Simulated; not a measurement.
A structure relaxed at B3LYP-D4/def2-SVP, charge 0, singlet:

```xyz
11

C     0.959   -0.665   -1.312
C    -0.463    1.612   -0.519
C     1.305    0.393    1.215
C    -1.571   -0.901   -0.233
Fe   -0.025   -0.047    0.091
O     1.582   -1.092   -2.167
O    -0.762    2.659   -0.862
O     2.106    0.621    1.997
O    -2.552   -1.474   -0.348
H    -0.803    0.269    1.355
H     0.224   -1.375    0.783
```

Task: Give its formula, name or SMILES and point group.

Result: cis-FeH2(CO)4 (C₄H₂FeO₄). Point group C2v (tolerance 0.1 Å).

Task: Summarise the bond lengths by kind (pairs closer than 1.2 times the sum of covalent radii, bridged metal pairs left out).

Result: 4 × C–Fe 1.80 to 1.82 Å; 4 × C–O 1.14 Å; 2 × Fe–H 1.52 Å. The metal has 6 neighbours: C 1.82 Å, C 1.82 Å, C 1.80 Å, C 1.80 Å, H 1.52 Å, H 1.52 Å.

The relaxation made no stability test and no search for a lower SCF solution. No other spin state of charge 0 was run.

Cost: the B3LYP-D4/def2-SVP relaxation behind this (11 atoms in its input) took 20 s (wall time) on 4 threads of Arm Neoverse V1. The host was shared, so the time is rough. The program was a development build.
